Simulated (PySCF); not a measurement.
# Spin states and ions at one geometry of [Ac(H2O)2]3+

PySCF 2.14.0, RKS PBE, Ac Stuttgart RSC 1997 with ECP60, O def2-SVP, H def2-SVP; non-relativistic Hamiltonian with scalar-relativistic core potentials where named; density fitting; no spin-orbit coupling; singlets restricted, open shells unrestricted. The geometry is relaxed for charge +3, singlet, vacuum:

```xyz
7

Ac   -1.2374   -0.2409   -0.0077
O     0.1848   -0.0262    1.9649
H     1.0925    0.3830    2.0546
H    -0.0112   -0.3198    2.9013
O     0.1941    0.0798   -1.9630
H     1.0873   -0.3207   -2.1674
H     0.0119    0.6234   -2.7827
```

Energies count from the relaxed state; an electron taken off or put on is at rest in vacuum. Charges and spins are Mulliken's.

| state | energy (eV) | spin squared | charge on Ac1 (e) | spin on Ac1 (e) | dipole about the centre of mass (D) |
| --- | --- | --- | --- | --- | --- |
| charge +3, singlet, vacuum | 0.00 | 0.00 | 2.20 | 0.00 | 4.05 |
| charge +3, triplet, vacuum | 6.92 | 2.00 | 1.59 | 0.98 | 8.04 |
| charge +4, doublet, vacuum | 27.10 | 0.75 | 2.48 | -0.01 | 8.88 |

What does the state charge +2, doublet, vacuum give?

energy (eV) -15.05, spin squared 0.75, charge on Ac1 (e) 1.34, spin on Ac1 (e) 0.99, dipole about the centre of mass (D) 4.12.

With an electron taken off (doublet) the charges change, summed by element, by Ac +0.29 e, O +0.47 e, H +0.25 e. The vertical ionisation energy is 27.10 eV, against −ε(HOMO) = 23.52 eV of the relaxed state. The level lies 3.6 eV too high, as is usual for semilocal functionals and global hybrids, which keep a self-interaction error.

With an electron put on (doublet) the charges change, summed by element, by Ac -0.85 e, O +0.01 e, H -0.16 e. The vertical electron affinity is 15.05 eV, against −ε(LUMO) = 17.62 eV of the relaxed state.

Open shells may have lower solutions than those found. Hard to converge, so the more doubtful: charge +3, triplet, vacuum; charge +4, doublet, vacuum.

Run times: 5 timed runs behind this (inputs of 7 atoms) took 3.5 s to 2.7 min of wall time each (median 36 s), on 4 threads of Arm Neoverse V2. The hosts were shared with other jobs, which can slow a run.
